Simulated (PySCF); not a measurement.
Molecule: SMILES C#[C][GeH2][SiH3], C₂H₆GeSi.

Geometry:
```json
{"atom": "C1", "x (Å)": "2.046", "y (Å)": "-1.882", "z (Å)": "0.859"}
{"atom": "C2", "x (Å)": "1.548", "y (Å)": "-0.872", "z (Å)": "0.399"}
{"atom": "Ge3", "x (Å)": "0.692", "y (Å)": "0.677", "z (Å)": "-0.304"}
{"atom": "Si4", "x (Å)": "-1.655", "y (Å)": "0.437", "z (Å)": "0.030"}
{"atom": "H5", "x (Å)": "2.494", "y (Å)": "-2.772", "z (Å)": "1.263"}
{"atom": "H6", "x (Å)": "1.044", "y (Å)": "0.781", "z (Å)": "-1.798"}
{"atom": "H7", "x (Å)": "1.249", "y (Å)": "1.906", "z (Å)": "0.434"}
{"atom": "H8", "x (Å)": "-2.120", "y (Å)": "-0.831", "z (Å)": "-0.607"}
{"atom": "H9", "x (Å)": "-1.949", "y (Å)": "0.395", "z (Å)": "1.494"}
{"atom": "H10", "x (Å)": "-2.379", "y (Å)": "1.591", "z (Å)": "-0.584"}
```

Geometry PBE0-D3(BJ)/def2-SVP throughout; GIAO in PySCF, gas phase, one conformer, non-relativistic; equivalent atoms averaged; basis pcSseg-2.

For orientation, mPW1PW91 gives these absolute shieldings σ: C1 77.7, C2 97.4, Ge3 1606.8, Si4 438.3, H6/H7 26.99, H8/H9/H10 27.57, H5 29.21 ppm.

A run gave: C1 78.1, C2 97.8, Ge3 1615.1, Si4 441.2, H6/H7 26.93, H8/H9/H10 27.51, H5 29.16 ppm (absolute shieldings σ).

Question: Which functional was used in that run?
A. wB97X-D
B. BHandHLYP
C. PBE0
D. KT3

Answer: C. Ge3 tells them apart best: PBE0 gives 1615.1, BHandHLYP gives 1636.1, wB97X-D gives 1605.6, KT3 gives 1608.3 ppm.

Wall time of the runs with 10 atoms in the input: KT3/pcSseg-2 NMR shielding, 28 s; BHandHLYP/pcSseg-2 NMR shielding, 53 s; mPW1PW91/pcSseg-2 NMR shielding, 55 s; PBE0/pcSseg-2 NMR shielding, 55 s; wB97X-D/pcSseg-2 NMR shielding, 72 s. They ran on one thread of Arm Neoverse N1 (where recorded). The times give a sense of scale, and aren't a controlled comparison. Some hosts were shared with other jobs.
